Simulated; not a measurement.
**Errors in the atomisation enthalpy at 298 K**

8 molecules with oxygen; the atomisation enthalpy at 298 K in kJ/mol, computed less measured. Shapes, held fixed at every level: PBE0-D4/def2-TZVP. Flexible molecules stand in one conformer, not always the lowest. Thermal terms are harmonic and unscaled (PBE0-D4/def2-TZVP); the spin-orbit lowering of the free atoms is taken from their spectra. Programs: an electronic-structure code. Measured values: Active Thermochemical Tables, CRC Handbook of Chemistry and Physics, NIST-JANAF tables.

Levels: A = PBE0-D4/def2-TZVPP; B = MP2/def2-SVP; C = MP2/def2-TZVPP.

```
                                molecule  from tabulated heats    A     B    C
                B(BO)O (diboron dioxide)                  2095    0   +69  +72
         B(OH)F2 (difluorohydroxyborane)                  2280   -7    +7  +59
                    C2H4O (acetaldehyde)                  2720   +7   -86  -20
                         C2H6O (ethanol)                  3226   -3  -143  -46
                  C2H6O (dimethyl ether)                  3175   -2  -140  -47
C3H4F4O (2,2,3,3-tetrafluoro-1-propanol)                  4651  +32   -82  +49
              C4H7NO (2-methyloxazoline)                  5246  +50  -183  -45
               C5H8O2 (methyl crotonate)                  6169  +45  -168  -32
```

**Question.** Which level does best on this set, which worst, and which err to one side?

**Answer.** 
```csv
level,kind,mean error,mean absolute error,worst case
PBE0-D4/def2-TZVPP,global hybrid,+15.2,18.2,C4H7NO
MP2/def2-SVP,perturbation theory,-90.8,109.8,C4H7NO
MP2/def2-TZVPP,perturbation theory,-1.2,46.2,B(BO)O
```

On this set PBE0-D4/def2-TZVPP has the smallest mean absolute error and MP2/def2-SVP the largest. MP2/def2-SVP is too low in 6 of 8. The heats of C3H4F4O come from older tables and can be uncertain by 10 kJ/mol or more. The tabulated values of B(BO)O, B(OH)F2 are in doubt (older tables, estimates, or at odds with other calculations) and kept here. Over the 6 molecules whose values aren't doubted the mean absolute errors are A 23.2; B 133.7; C 39.8. For MP2/def2-SVP the error grows with the size of the molecule. Correlated wave functions converge slowly with the basis. The set is small.

Run times: 32 timed runs behind this (inputs of 4 to 15 atoms) needed 0.45 s to 5 min of wall time each (median 6.3 s), on 2 to 4 threads of various AMD EPYC, Arm Neoverse and Intel Xeon processors (where recorded), plus one NVIDIA H100 GPU for 8 of the runs. Among them: PBE0-D4/def2-TZVPP single point (8 runs), 0.55 to 5.5 s each on 2 to 4 threads, plus one NVIDIA H100 GPU for 2 of the runs; PBE0-D4/def2-TZVP vibrational analysis (8 runs), 12 s to 4.3 min each on 2 to 4 threads, plus one NVIDIA H100 GPU for 2 of the runs. The times give a sense of scale, and aren't a controlled comparison. Some hosts and some GPUs were shared with other jobs. The program was a development build.
